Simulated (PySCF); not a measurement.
Results of a calculation; reference values are marked as such.
## GePH4NClO4

GePH4NClO4 is a small molecule (built as: Ge site whose three back bonds go to Cl, H, OP(=O)(OH)2; end group NH), neutral, doublet. The structure, one conformer, was relaxed in the gas phase by PBE0-D3(BJ)/def2-SVP. No frequency run checks that it is a minimum.

SMILES: [NH][GeH]([Cl])[O]P(=O)(O)O

Coordinates in Å:
```
Ge1    -1.669    0.312    0.544
Cl2    -1.966   -1.809    0.190
O3      0.100    0.440    0.888
P4      1.154    0.038   -0.265
O5      0.673    0.377   -1.621
O6      1.490   -1.506    0.029
O7      2.512    0.746    0.161
N8     -2.151    1.184   -1.000
H9     -2.376    0.740    1.821
H10     0.712   -2.069   -0.110
H11     2.873    0.411    0.992
H12    -1.313    1.108   -1.612
```

EPR values by unrestricted B3LYP, IGLO-III on Cl N O P, def2-TZVP-core on Ge, pcH-1 on H (-core: s and p functions uncontracted, three tight s functions added).

(1) Predict g and the largest hyperfine couplings. Where does the spin sit?

(2) How do the isotropic couplings move with BHandHLYP?

Results:

(1) g = 1.9971, 2.0027, 2.0080. The spin sits on N8 (101 %, bonded to 1 Ge + 1 H) by Mulliken populations.
```
atom  isotope  isotropic (MHz)  dipolar, principal values (MHz)
  N8      14N             26.3               -42.4, -40.7, 83.1
 H12       1H            -57.3                -49.8, -9.2, 59.0
 Ge1     73Ge             23.1                  -1.4, -0.1, 1.5
 Cl2     35Cl              6.3                 -8.0, -7.7, 15.7
  H9       1H             -0.7                  -3.4, -2.6, 6.0
  O3      17O             -0.2                   -2.3, 1.0, 1.3
```

(2) N8 26.3 to 35.5 MHz, H12 -57.3 to -65.8 MHz, Ge1 23.1 to 25.6 MHz, Cl2 6.3 to 6.7 MHz.

Hyperfine couplings lack scalar relativity, which matters from Cu on.

Of two timed runs behind this (inputs of 12 atoms), the shorter needed 5 min of wall time and the longer 5.3 min, on one thread of Arm Neoverse V2. The hosts were shared, so the times are rough.
